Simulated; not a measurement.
Ba III, 54 electrons, occupied as [Kr] 4d9 5s2 5p6 6p1 (not the ground configuration). All-electron calculation, Dirac Kohn-Sham, PBE, spin-unpolarised, spherical densities, finite nucleus; open shells are shared between the two j in proportion to 2j + 1; Fermi nuclear charge, rms radius 4.8378 fm. Program: a radial shooting solver on a logarithmic mesh with Libxc functionals.

Unscreened Slater integrals over Kohn-Sham orbitals (eV). Large and small components are both included. Empty in this configuration: 5d3/2.

integral,value
"F0(6p3/2,6p3/2)",5.5038
"F2(6p3/2,6p3/2)",3.0553
"F0(6p3/2,6p1/2)",5.5837
"G2(6p3/2,6p1/2)",3.0836
"F0(6p3/2,5p3/2)",6.8416
"F2(6p3/2,5p3/2)",1.8461
"G0(6p3/2,5p3/2)",0.35141
"G2(6p3/2,5p3/2)",0.48465
"F0(6p3/2,5p1/2)",6.8726
"G2(6p3/2,5p1/2)",0.48960
"F0(6p3/2,5d3/2)",6.5428
"F2(6p3/2,5d3/2)",2.4431
"G1(6p3/2,5d3/2)",1.1420
"G3(6p3/2,5d3/2)",0.95639
"F0(6p1/2,6p1/2)",5.6694
"F0(6p1/2,5p3/2)",7.0247
"G2(6p1/2,5p3/2)",0.49496
"F0(6p1/2,5p1/2)",7.0573
"G0(6p1/2,5p1/2)",0.35744
"F0(6p1/2,5d3/2)",6.7072
"G1(6p1/2,5d3/2)",1.3288
"F0(5p3/2,5p3/2)",13.482
"F2(5p3/2,5p3/2)",7.3121
"F0(5p3/2,5p1/2)",13.738
"G2(5p3/2,5p1/2)",7.4095
"F0(5p3/2,5d3/2)",11.213
"F2(5p3/2,5d3/2)",5.5611
"G1(5p3/2,5d3/2)",6.5802
"G3(5p3/2,5d3/2)",4.0957
"F0(5p1/2,5p1/2)",14.014
"F0(5p1/2,5d3/2)",11.342
"G1(5p1/2,5d3/2)",6.2967
"F0(5d3/2,5d3/2)",9.8705
"F2(5d3/2,5d3/2)",5.1999

The calculation behind this needed 0.15 s of wall time on one thread (processor not recorded).
